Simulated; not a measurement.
BeMe(CF3) (C2H3BeF3). The state is a triplet with charge 0. Geometry PBE0-D4/def2-SVP, that of the neutral singlet; atoms count from 1.

```xyz
9

Be    0.0253   -0.0621   -0.0204
C     0.6221   -1.6004   -0.2260
H     1.2915   -1.6745   -1.1016
H    -0.1827   -2.3419   -0.3763
H     1.2052   -1.9366    0.6500
C    -0.5997    1.5447    0.2130
F     0.3713    2.4498    0.4633
F    -1.4555    1.6131    1.2571
F    -1.2776    2.0079   -0.8591
```

At PBE0-D4/def2-TZVP a singlet of charge 0 lies 5.97 eV below the triplet at the same geometry.

(1) Estimate the Mulliken populations from the PBE0/def2-TZVP orbitals of the program.

(2) Where does the spin sit?

(3) And the Mayer bond orders between bonded heavy atoms (over 0.3)?

Answers

(1) 
```tsv
atom	charge (e)	spin (α − β)
Be1	-0.16	1.14
C2	-0.38	0.28
H3	0.16	0.00
H4	0.16	0.01
H5	0.17	0.02
C6	0.42	0.30
F7	-0.12	0.09
F8	-0.13	0.07
F9	-0.12	0.09
```
Mulliken values and Mayer orders depend strongly on the basis.

(2) Summed by element: Be 1.14, C 0.58, H 0.03, F 0.25, of 2 unpaired in all. Largest on single atoms: Be1 1.14, C6 0.30, C2 0.28.

(3) Be1–C2 0.87 (1.66 Å); Be1–C6 0.88 (1.74 Å); C6–F7 1.10 (1.35 Å); C6–F8 1.10 (1.35 Å); C6–F9 1.10 (1.35 Å).
